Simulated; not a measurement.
Reactions of C$_{2}$H$_{3}$NO, SMILES `N=CC=O`.

Gas-phase electronic energies from the program, PBE0-D4/def2-TZVP geometries. CCSD(T)/CBS adds triple-zeta CCSD(T) − MP2 to the extrapolated MP2 energy (def2 sets, frozen cores). This one scheme is used for every species. Functionals use def2-TZVPP. B3LYP here is the variant with VWN-RPA as its local correlation; programs differ in this. For Se outer-core shells are correlated without core-valence functions, which leaves a few kJ/mol of doubt a bond. Scalar relativity is left out up to krypton. One conformer a species, not always the lowest.

```tsv
reaction	B3LYP-D4 (kcal/mol)	PBE0-D4 (kcal/mol)	CCSD(T)/CBS(def2) (kcal/mol)
`N=CC=O` + `CC[SeH]` → `CC[Se]C=N` + `C=O`	1.8	2.3	2.6
`N=CC=O` + `CC(O)F` → `CC(F)OC=N` + `C=O`	1.3	1.6	2.6
`N=CC=O` + `OC(F)[SiH3]` → `O=COC(F)[SiH3]` + `C=N`	-8.1	-7.8	-7.0
`N=CC=O` + `B[SeH]` → `B[Se]C=O` + `C=N`	-1.2	-0.6	0.0
```

Largest T1 diagnostic: 0.016, for `B[Se]C=O`.

Wall-clock times of runs on species here: CCSD(T)/def2-TZVPP single point (11 runs), 1 s to 5.2 min each. They ran on 2 to 4 threads of various Arm Neoverse and Intel Xeon processors (where recorded). Some shared hosts; development build.
